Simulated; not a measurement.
`[CH3][AlH][CH](F)S`. Charge 0, multiplicity 1.

```xyz
11

C     1.1719   -1.2774   -0.2625
Al   -0.5814   -0.4596   -0.5176
C    -1.1929    0.9250    0.7484
F    -0.8393    1.0486    2.0666
S    -0.2591    2.1049   -0.3268
H     1.7282   -0.8353    0.5685
H     1.0577   -2.3443   -0.0428
H     1.7903   -1.2071   -1.1619
H    -1.6159   -0.8422   -1.6563
H    -2.2268    1.2631    0.6243
H     0.9673    1.6244   -0.0400
```

Q: What are the harmonic wavenumbers in cm⁻¹ at PBE0-D4/def2-TZVP (finite differences of forces, unscaled)? (Estimate.)

A: Computed: 92, 98, 127, 147, 298, 324, 385, 455, 531, 576, 649, 664, 692, 749, 856, 1098, 1131, 1222, 1330, 1442, 1444, 1926, 2672, 3037, 3073, 3112, 3126.

Q: Is this a minimum?

A: Yes, all 27 modes are real.

Q: Give the ideal-gas thermochemistry at 298.15 K and 1 bar (rigid rotor, harmonic oscillator; point group C1, symmetry number 1).

A: Zero-point energy 187.0 kJ/mol; H(298) − E = 210.6 kJ/mol; entropy 366.4 J/(mol·K), of which translation 167.3, rotation 115.1, vibration 84.0; G(298) − E = 101.3 kJ/mol. Modes under 100 cm⁻¹ are hindered rotations or soft bends, so the harmonic entropy is rough.

Q: And at 400, 500, 600, 800 and 1000 K?

A: 
```
T (K)  H − E (kJ/mol)  S (J/mol/K)  G − E (kJ/mol)
  400           224.1        405.3            62.0
  500           239.3        439.0            19.7
  600           255.8        469.2           -25.7
  800           292.3        521.5          -124.9
 1000           332.1        565.9          -233.8
```

Wall times of runs on this molecule (11 atoms): PBE0-D4/def2-TZVP relaxation, 28 s; PBE0-D4/def2-TZVP vibrational analysis, 2.7 min. They ran on 4 threads of Arm Neoverse V1. The hosts were shared, and the program was a development build.
